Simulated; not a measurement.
Mc I, configuration [Rn] 5f14 6d10 7s2 7p3 (a chosen configuration; the ground configuration is not known).

All-electron calculation, non-relativistic Kohn-Sham, r2SCAN, spin-polarised, spherical densities, point nucleus; open shells are filled with parallel spins first (spin-orbit coupling, left out, can overturn this in heavy ions); meta-GGA in the generalised Kohn-Sham scheme; relativity is left out, which matters for an element this heavy. Program: a radial shooting solver on a logarithmic mesh with Libxc functionals.

Energy parts (Ry):
part                        energy
total                  -87180.0763
kinetic                 87166.3591
electron-nucleus      -206444.1662
Hartree                 33350.4739
exchange-correlation    -1252.7431

Orbitals (lengths in bohr, moments of r in powers of bohr; r(max) is where P^2 peaks; r(90%) holds 90 % of the orbital's charge):
orbital	occ.	eigenvalue (Ry)	<r>	r(max)	<r^4>	r(90%)
1s up	1	-11744.78	0.01313	0.008725	1.333e-07	0.0233
1s down	1	-11744.78	0.01313	0.008725	1.333e-07	0.0233
2s down	1	-2135.690	0.05451	0.04692	0.00002014	0.0834
2s up	1	-2135.690	0.05451	0.04692	0.00002014	0.0834
2p up	3	-2080.576	0.04586	0.03623	0.00001234	0.0738
2p down	3	-2080.574	0.04586	0.03623	0.00001234	0.0738
3s up	1	-582.5573	0.1335	0.1251	0.0006050	0.194
3s down	1	-582.5571	0.1335	0.1251	0.0006050	0.194
3p up	3	-554.3309	0.1259	0.1167	0.0005139	0.187
3p down	3	-554.3300	0.1259	0.1167	0.0005139	0.187
3d up	5	-501.5962	0.1082	0.09023	0.0003139	0.166
3d down	5	-501.5952	0.1082	0.09023	0.0003139	0.166
4s up	1	-168.1436	0.2739	0.2650	0.009953	0.388
4s down	1	-168.1425	0.2739	0.2650	0.009952	0.388
4p up	3	-154.0840	0.2706	0.2604	0.009803	0.387
4p down	3	-154.0826	0.2706	0.2604	0.009802	0.387
4d up	5	-127.6602	0.2615	0.2464	0.009165	0.383
4d down	5	-127.6587	0.2615	0.2464	0.009165	0.383
4f up	7	-90.47782	0.2398	0.2014	0.007191	0.362
4f down	7	-90.47639	0.2398	0.2014	0.007191	0.362
5s up	1	-43.24029	0.5315	0.5156	0.1363	0.743
5s down	1	-43.23689	0.5315	0.5156	0.1363	0.743
5p up	3	-36.93949	0.5426	0.5224	0.1512	0.764
5p down	3	-36.93592	0.5426	0.5224	0.1512	0.764
5d up	5	-25.44023	0.5682	0.5360	0.1919	0.813
5d down	5	-25.43625	0.5682	0.5360	0.1918	0.813
5f up	7	-10.55850	0.6309	0.5611	0.3350	0.937
5f down	7	-10.55325	0.6308	0.5611	0.3348	0.937
6s up	1	-7.89646	1.089	1.022	2.424	1.53
6s down	1	-7.88816	1.090	1.022	2.426	1.53
6p up	3	-5.69626	1.167	1.077	3.301	1.65
6p down	3	-5.68981	1.167	1.077	3.284	1.65
6d up	5	-2.12548	1.426	1.235	8.491	2.09
6d down	5	-2.11100	1.413	1.235	7.969	2.06
7s up	1	-0.82720	2.766	2.406	110.9	4.00
7s down	1	-0.66588	2.716	2.364	105.4	3.94
7p up	3	-0.39694	3.323	2.823	244.6	4.88
7p down	0	-0.21664	3.241	2.790	220.9	4.74

The highest occupied level is 7p up at -5.401 eV. Summed over all electrons, <r^2> = 104.4 bohr^2, which gives a Langevin (diamagnetic) susceptibility term of -82.7 x 10^-6 cm^3/mol. Spin moment in Bohr magnetons: 3. The density falls to 0.001 e/bohr^3 at r = 5.09 bohr. The electron density at the nucleus is 1.106e+06 e/bohr^3.

Run time: the calculation behind this took 0.23 s of wall time on one thread (processor not recorded).
